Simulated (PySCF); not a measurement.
PySCF job for GeH₂S₂, SMILES [SH][Ge][SH] (connectivity only; charge and spin as stated), neutral, multiplicity 1, M06-2X/def2-TZVPD. The structure is a stationary point at PBE0-D3(BJ)/def2-TZVP. One conformer was computed; it need not be the lowest.

```python
import numpy as np
from pyscf import gto, scf, dft, lo
from pyscf.data import radii
from pyscf.prop.polarizability import rks as pol

mol = gto.M(
    atom='''
    Ge   -0.00000000    0.00000000    0.75870794
    S     0.00000000    1.63232730   -0.76882659
    H    -0.00000000    2.60086149    0.16189829
    S    -0.00000000   -1.63232730   -0.76882659
    H     0.00000000   -2.60086149    0.16189828
    ''',
    basis='def2-TZVPD',
    charge=0,
    spin=0,
    symmetry=True,
    max_memory=1600,
    verbose=4,
)
mf = dft.RKS(mol, xc='m06-2x').density_fit(auxbasis='def2-universal-jkfit')
mf.grids.level = 4
mf.conv_tol = 1e-10
mf.max_cycle = 100
mf.kernel()
mf.analyze()

# [left out here: the lines that compute and print the populations, bond orders and multipoles]
```

It prints:

```
PySCF version 2.14.0

[INPUT] verbose = 4
[INPUT] num. atoms = 5
[INPUT] num. electrons = 66
[INPUT] charge = 0
[INPUT] spin (= nelec alpha-beta = 2S) = 0
[INPUT] symmetry True subgroup None
[INPUT] Mole.unit = angstrom
[INPUT] Symbol           X                Y                Z      unit          X                Y                Z       unit  Magmom
[INPUT]  1 Ge     0.000000000000   0.000000000000   0.758707940000 AA    0.000000000000   0.000000000000   1.433750215133 Bohr   0.0
[INPUT]  2 S      0.000000000000   1.632327300000  -0.768826590000 AA    0.000000000000   3.084651542651  -1.452871692383 Bohr   0.0
[INPUT]  3 H      0.000000000000   2.600861490000   0.161898290000 AA    0.000000000000   4.914915904028   0.305943428135 Bohr   0.0
[INPUT]  4 S      0.000000000000  -1.632327300000  -0.768826590000 AA    0.000000000000  -3.084651542651  -1.452871692383 Bohr   0.0
[INPUT]  5 H      0.000000000000  -2.600861490000   0.161898280000 AA    0.000000000000  -4.914915904028   0.305943409238 Bohr   0.0

nuclear repulsion = 313.189663209463
point group symmetry = C2v
symmetry origin: [ 0.00000000e+00  0.00000000e+00 -6.58540924e-09]
symmetry axis x: [-1. -0. -0.]
symmetry axis y: [0.00000000e+00 1.00000000e+00 4.23559465e-10]
symmetry axis z: [ 0.00000000e+00 -4.23559465e-10  1.00000000e+00]
num. orbitals of irrep A1 = 62
num. orbitals of irrep A2 = 23
num. orbitals of irrep B1 = 29
num. orbitals of irrep B2 = 50
number of shells = 60
number of NR pGTOs = 272
number of NR cGTOs = 164
basis = def2-TZVPD
ecp = {}


[settings echo left out]
init E= -2874.05778732536
HOMO (A1) = -0.247973930011227  LUMO (B1) = -0.0826928064433208  gap/eV = 4.49753
cycle= 1 E= -2874.5819302977  delta_E= -0.524  |g|= 0.511  |ddm|= 2.04
HOMO (A2) = -0.281319687237339  LUMO (B1) = -0.085954240326096  gap/eV = 5.31616
cycle= 2 E= -2874.56463000111  delta_E= 0.0173  |g|= 0.613  |ddm|= 1.01
HOMO (A1) = -0.298017917479886  LUMO (B1) = -0.0562091539701921  gap/eV = 6.57995
cycle= 3 E= -2874.63975163412  delta_E= -0.0751  |g|= 0.0274  |ddm|= 0.481
HOMO (A1) = -0.299972263418436  LUMO (B1) = -0.0568123474069235  gap/eV = 6.61672
cycle= 4 E= -2874.63996146921  delta_E= -0.00021  |g|= 0.0124  |ddm|= 0.0576
HOMO (A1) = -0.299427560584267  LUMO (B1) = -0.0553703615002217  gap/eV = 6.64113
cycle= 5 E= -2874.64000885759  delta_E= -4.74e-05  |g|= 0.00395  |ddm|= 0.0206
HOMO (A1) = -0.299626132449141  LUMO (B1) = -0.0556751672454041  gap/eV = 6.63824
cycle= 6 E= -2874.64001522556  delta_E= -6.37e-06  |g|= 0.000692  |ddm|= 0.00819
HOMO (A1) = -0.299557350227179  LUMO (B1) = -0.055609192394078  gap/eV = 6.63817
cycle= 7 E= -2874.640015525  delta_E= -2.99e-07  |g|= 0.000295  |ddm|= 0.00222
HOMO (A1) = -0.299590776481161  LUMO (B1) = -0.0556415923270883  gap/eV = 6.63820
cycle= 8 E= -2874.64001556733  delta_E= -4.23e-08  |g|= 9.95e-05  |ddm|= 0.00071
HOMO (A1) = -0.299583024915346  LUMO (B1) = -0.0556368658766946  gap/eV = 6.63811
cycle= 9 E= -2874.64001557141  delta_E= -4.07e-09  |g|= 2.96e-05  |ddm|= 0.000205
HOMO (A1) = -0.299580336199455  LUMO (B1) = -0.0556344967514484  gap/eV = 6.63810
cycle= 10 E= -2874.64001557181  delta_E= -4.03e-10  |g|= 4.71e-06  |ddm|= 5.08e-05
HOMO (A1) = -0.299580755300514  LUMO (B1) = -0.0556351659945253  gap/eV = 6.63810
cycle= 11 E= -2874.64001557184  delta_E= -2.96e-11  |g|= 1.35e-06  |ddm|= 1.3e-05
HOMO (A1) = -0.299580523480863  LUMO (B1) = -0.0556349795252729  gap/eV = 6.63810
Extra cycle  E= -2874.64001557182  delta_E= 1.5e-11  |g|= 1.35e-06  |ddm|= 3.61e-06
converged SCF energy = -2874.64001557182
**** SCF Summaries ****
Total Energy =                       -2874.640015571823824
Nuclear Repulsion Energy =             313.189663209462935
One-electron Energy =                -4621.416851378263345
Two-electron Energy =                 1433.587172596976188
Two-electron Coulomb Energy =         1564.809758642286170
DFT Exchange-Correlation Energy =     -131.222586045310010
HOMO-LUMO gap [eV] =                     6.638096364434436
Wave-function symmetry = A1
occupancy for each irrep:     A1   A2   B1   B2
                              15    3    5   10
**** MO energy ****
MO #1 (A1 #1), energy= -401.049781737373 occ= 2
MO #2 (B2 #1), energy= -89.9055517263526 occ= 2
MO #3 (A1 #2), energy= -89.9055508810107 occ= 2
MO #4 (A1 #3), energy= -50.5585083182054 occ= 2
MO #5 (B1 #1), energy= -45.0827757872635 occ= 2
MO #6 (B2 #2), energy= -45.0811604990319 occ= 2
MO #7 (A1 #4), energy= -45.0806644801893 occ= 2
MO #8 (B2 #3), energy= -8.26558943338513 occ= 2
MO #9 (A1 #5), energy= -8.26558618380969 occ= 2
MO #10 (A1 #6), energy= -6.52604465878986 occ= 2
MO #11 (A1 #7), energy= -6.18447286963966 occ= 2
MO #12 (B2 #4), energy= -6.18447058864997 occ= 2
MO #13 (B2 #5), energy= -6.18258812951011 occ= 2
MO #14 (A1 #8), energy= -6.18258696052946 occ= 2
MO #15 (A2 #1), energy= -6.18121941050194 occ= 2
MO #16 (B1 #2), energy= -6.18121906135538 occ= 2
MO #17 (B1 #3), energy= -4.69130273859577 occ= 2
[...]
MO #144 (A1 #54), energy= 2.74830966163156 occ= 0
MO #145 (B2 #44), energy= 2.78941140581615 occ= 0
MO #146 (A1 #55), energy= 2.79580918438533 occ= 0
MO #147 (B1 #27), energy= 2.8118130030259 occ= 0
MO #148 (A2 #22), energy= 2.83531817116122 occ= 0
MO #149 (B2 #45), energy= 2.94503589719771 occ= 0
MO #150 (A1 #56), energy= 2.97144473712838 occ= 0
MO #151 (A1 #57), energy= 3.01655397521663 occ= 0
MO #152 (B2 #46), energy= 3.02540402331519 occ= 0
MO #153 (B1 #28), energy= 3.89388494779549 occ= 0
MO #154 (A1 #58), energy= 4.32946917521367 occ= 0
MO #155 (B2 #47), energy= 4.67744376686834 occ= 0
MO #156 (A1 #59), energy= 5.47334183295679 occ= 0
MO #157 (A2 #23), energy= 8.99090707167806 occ= 0
MO #158 (B1 #29), energy= 9.01074224162957 occ= 0
MO #159 (B2 #48), energy= 9.113752299027 occ= 0
MO #160 (A1 #60), energy= 9.14315733461282 occ= 0
MO #161 (B2 #49), energy= 9.28260654021829 occ= 0
MO #162 (A1 #61), energy= 9.28874356184311 occ= 0
MO #163 (A1 #62), energy= 19.3230116006506 occ= 0
MO #164 (B2 #50), energy= 19.3565364764273 occ= 0
 ** Mulliken pop on meta-lowdin orthogonal AOs  **
 ** Mulliken pop  **
pop of  0 Ge 1s           1.99998
pop of  0 Ge 2s           1.99965
pop of  0 Ge 3s           1.99864
pop of  0 Ge 4s           1.74514
pop of  0 Ge 5s           0.01221
pop of  0 Ge 6s           0.00162
pop of  0 Ge 7s           0.00041
pop of  0 Ge 2px          1.99996
pop of  0 Ge 2py          1.99996
pop of  0 Ge 2pz          1.99996
pop of  0 Ge 3px          1.99980
pop of  0 Ge 3py          1.99983
pop of  0 Ge 3pz          1.99984
pop of  0 Ge 4px          0.33815
pop of  0 Ge 4py          0.57515
pop of  0 Ge 4pz          0.93822
pop of  0 Ge 5px          0.00017
pop of  0 Ge 5py          0.00608
pop of  0 Ge 5pz          0.00257
pop of  0 Ge 6px          0.00012
pop of  0 Ge 6py          0.00034
pop of  0 Ge 6pz          0.00037
pop of  0 Ge 3dxy         1.99993
pop of  0 Ge 3dyz         1.99978
pop of  0 Ge 3dz^2        1.99988
pop of  0 Ge 3dxz         1.99992
pop of  0 Ge 3dx2-y2      1.99986
pop of  0 Ge 4dxy         0.00472
pop of  0 Ge 4dyz         0.00604
pop of  0 Ge 4dz^2        0.00244
pop of  0 Ge 4dxz         0.00325
pop of  0 Ge 4dx2-y2      0.00265
pop of  0 Ge 5dxy         0.00402
pop of  0 Ge 5dyz         0.00317
pop of  0 Ge 5dz^2        0.00147
pop of  0 Ge 5dxz         0.00261
pop of  0 Ge 5dx2-y2      0.00244
pop of  0 Ge 6dxy         0.00031
pop of  0 Ge 6dyz         0.00039
pop of  0 Ge 6dz^2        0.00028
pop of  0 Ge 6dxz         0.00007
pop of  0 Ge 6dx2-y2      0.00026
pop of  0 Ge 7dxy         0.00002
pop of  0 Ge 7dyz         0.00005
pop of  0 Ge 7dz^2        0.00085
pop of  0 Ge 7dxz         0.00005
pop of  0 Ge 7dx2-y2      0.00052
pop of  0 Ge 4f-3         0.00033
pop of  0 Ge 4f-2         0.00077
pop of  0 Ge 4f-1         0.00051
pop of  0 Ge 4f+0         0.00005
pop of  0 Ge 4f+1         0.00016
pop of  0 Ge 4f+2         0.00083
pop of  0 Ge 4f+3         0.00057
pop of  1 S 1s            1.99999
pop of  1 S 2s            1.99973
pop of  1 S 3s            1.72835
pop of  1 S 4s            0.00474
pop of  1 S 5s            0.00136
pop of  1 S 6s            0.00046
pop of  1 S 2px           1.99997
pop of  1 S 2py           1.99994
pop of  1 S 2pz           1.99995
pop of  1 S 3px           1.81088
pop of  1 S 3py           1.20853
pop of  1 S 3pz           1.47023
pop of  1 S 4px           0.00113
pop of  1 S 4py           0.00696
pop of  1 S 4pz           0.00175
pop of  1 S 5px           0.00026
pop of  1 S 5py           0.00036
pop of  1 S 5pz           0.00052
pop of  1 S 6px           0.00041
pop of  1 S 6py           0.00020
pop of  1 S 6pz           0.00031
pop of  1 S 7px           0.00007
pop of  1 S 7py           0.00008
pop of  1 S 7pz           0.00008
pop of  1 S 3dxy          0.00073
pop of  1 S 3dyz          0.01454
pop of  1 S 3dz^2         0.00672
pop of  1 S 3dxz          0.00598
pop of  1 S 3dx2-y2       0.00359
pop of  1 S 4dxy          0.00002
pop of  1 S 4dyz          0.00087
pop of  1 S 4dz^2         0.00058
pop of  1 S 4dxz          0.00052
pop of  1 S 4dx2-y2       0.00043
pop of  1 S 5dxy          0.00008
pop of  1 S 5dyz          0.00017
pop of  1 S 5dz^2         0.00025
pop of  1 S 5dxz          0.00005
pop of  1 S 5dx2-y2       0.00013
pop of  1 S 4f-3          0.00024
pop of  1 S 4f-2          0.00001
pop of  1 S 4f-1          0.00006
pop of  1 S 4f+0          0.00004
pop of  1 S 4f+1          0.00014
pop of  1 S 4f+2          0.00076
pop of  1 S 4f+3          0.00031
pop of  2 H 1s            0.88243
pop of  2 H 2s            0.00753
pop of  2 H 3s            0.00127
pop of  2 H 2px           0.00186
pop of  2 H 2py           0.00291
pop of  2 H 2pz           0.00119
pop of  2 H 3px           0.00028
pop of  2 H 3py           0.00032
pop of  2 H 3pz           0.00156
pop of  3 S 1s            1.99999
pop of  3 S 2s            1.99973
pop of  3 S 3s            1.72835
pop of  3 S 4s            0.00474
pop of  3 S 5s            0.00136
pop of  3 S 6s            0.00046
pop of  3 S 2px           1.99997
pop of  3 S 2py           1.99994
pop of  3 S 2pz           1.99995
pop of  3 S 3px           1.81088
pop of  3 S 3py           1.20853
pop of  3 S 3pz           1.47023
pop of  3 S 4px           0.00113
pop of  3 S 4py           0.00696
pop of  3 S 4pz           0.00175
pop of  3 S 5px           0.00026
pop of  3 S 5py           0.00036
pop of  3 S 5pz           0.00052
pop of  3 S 6px           0.00041
pop of  3 S 6py           0.00020
pop of  3 S 6pz           0.00031
pop of  3 S 7px           0.00007
pop of  3 S 7py           0.00008
pop of  3 S 7pz           0.00008
pop of  3 S 3dxy          0.00073
pop of  3 S 3dyz          0.01454
pop of  3 S 3dz^2         0.00672
pop of  3 S 3dxz          0.00598
pop of  3 S 3dx2-y2       0.00359
pop of  3 S 4dxy          0.00002
pop of  3 S 4dyz          0.00087
pop of  3 S 4dz^2         0.00058
pop of  3 S 4dxz          0.00052
pop of  3 S 4dx2-y2       0.00043
pop of  3 S 5dxy          0.00008
pop of  3 S 5dyz          0.00017
pop of  3 S 5dz^2         0.00025
pop of  3 S 5dxz          0.00005
pop of  3 S 5dx2-y2       0.00013
pop of  3 S 4f-3          0.00024
pop of  3 S 4f-2          0.00001
pop of  3 S 4f-1          0.00006
pop of  3 S 4f+0          0.00004
pop of  3 S 4f+1          0.00014
pop of  3 S 4f+2          0.00076
pop of  3 S 4f+3          0.00031
pop of  4 H 1s            0.88243
pop of  4 H 2s            0.00753
pop of  4 H 3s            0.00127
pop of  4 H 2px           0.00186
pop of  4 H 2py           0.00291
pop of  4 H 2pz           0.00119
pop of  4 H 3px           0.00028
pop of  4 H 3py           0.00032
pop of  4 H 3pz           0.00156
 [note: PySCF takes these on meta-Lowdin orbitals]
 ** Mulliken atomic charges  **
charge of    0Ge =      0.34363
charge of    1S =     -0.27248
charge of    2H =      0.10066
charge of    3S =     -0.27248
charge of    4H =      0.10066
Dipole moment(X, Y, Z, Debye):  0.00000,  0.00000,  1.92986
Mulliken charges [ 0.4086 -0.4042  0.1999 -0.4042  0.1999] spin [0. 0. 0. 0. 0.]
lowdin charges [ 0.2669  0.1096 -0.2431  0.1096 -0.2431] spin [0. 0. 0. 0. 0.]
meta_lowdin charges [ 0.3436 -0.2725  0.1007 -0.2725  0.1007] spin [0. 0. 0. 0. 0.]
IAO charges [ 0.3699 -0.282   0.097  -0.282   0.097 ] spin [0. 0. 0. 0. 0.]
bond order Ge1-S2: Mayer 1.055, Wiberg (Lowdin) 1.899
bond order Ge1-H3: Mayer -0.038, Wiberg (Lowdin) 0.232
bond order S2-H3: Mayer 0.978, Wiberg (Lowdin) 1.465
bond order Ge1-S4: Mayer 1.055, Wiberg (Lowdin) 1.899
bond order S2-S4: Mayer -0.022, Wiberg (Lowdin) 0.470
bond order Ge1-H5: Mayer -0.038, Wiberg (Lowdin) 0.232
bond order S4-H5: Mayer 0.978, Wiberg (Lowdin) 1.465
dipole / D [0.     0.     1.9299] traceless quadrupole (Buckingham) / D A [[-1.8384  0.      0.    ]
 [ 0.      5.1721  0.    ]
 [ 0.      0.     -3.3337]]
ESP charges [ 0.0659 -0.1959  0.1629 -0.1959  0.1629]
Isotropic polarizability 79.8664908335
Polarizability anisotropy 37.569993258
```

Self-consistency was reached.
